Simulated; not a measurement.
Reactions of CH7BGaN, SMILES `B[NH][GaH][CH3]`.

Isolated molecules relaxed with PBE0-D4/def2-TZVP; ΔE leaves out vibrations. CBS: MP2 limit from def2 TZ/QZ plus the TZ coupled-cluster correction, frozen cores. This one scheme is used for every species. Functionals use def2-TZVPP. Triplets are unrestricted, without spin–orbit coupling. Elements past krypton have def2 core potentials. For Br, Ga, Sn outer-core shells are correlated without core-valence functions, which leaves a few kJ/mol of doubt a bond. Scalar relativity is left out up to krypton. Each species was taken in one conformer, which may not be the lowest.

```tsv
reaction	PBE-D4 (kJ/mol)	HF/CBS(def2) (kJ/mol)	CCSD(T)/CBS(def2) (kJ/mol)
`B[NH][GaH][CH3]` + `[OH][SnH]([OH])[Br]` → `C[O][SnH]([OH])[Br]` + `B[NH][GaH2]`	94	80	100
`B[NH][GaH][CH3]` → `B[NH][GaH2]` + `[CH2]` (triplet)	478	317	477
`B[NH][GaH][CH3]` + NH₃ → `[CH3][GaH][NH2]` + `BN`	-12	-9	-8
`B[NH][GaH][CH3]` + `C[SiH](F)P` → `BP[SiH](C)F` + `[CH3][GaH][NH2]`	84	104	90
`B[NH][GaH][CH3]` + `N=C[SiH3]` → `[CH3][GaH]/[N]=C\[SiH3]` + `BN`	-3	19	12
`B[NH][GaH][CH3]` + H–F → `B[NH][GaH][F]` + CH₄	-107	-136	-102
`B[NH][GaH][CH3]` + CH₃OH → `C[O][GaH][CH3]` + `BN`	-30	-24	-22
`B[NH][GaH][CH3]` → `[CH3][GaH][BH]N`	55	83	72
`B[NH][GaH][CH3]` + `CN[SiH2][SiH3]` → `BN(C)[SiH2][SiH3]` + `[CH3][GaH][NH2]`	-15	-1	-18
`B[NH][GaH][CH3]` + H–F → `[CH3][GaH][F]` + `BN`	-67	-80	-53
```

Largest T1 diagnostic: 0.015, for `[CH3][GaH]/[N]=C\[SiH3]`.

Wall times of runs on species here (2 to 15 atoms): PBE-D4/def2-TZVPP single point (21 runs), 0.2 to 5 s each on 2 to 4 threads, plus one NVIDIA H100 GPU for one of the runs; PBE0-D4/def2-TZVP vibrational analysis (19 runs), 1.2 s to 4.5 min each on 2 to 4 threads, plus one NVIDIA H100 GPU for one of the runs. They ran on various AMD EPYC and Arm Neoverse processors (where recorded). Some hosts and some GPUs were shared, so the times are rough. The program was a development build.
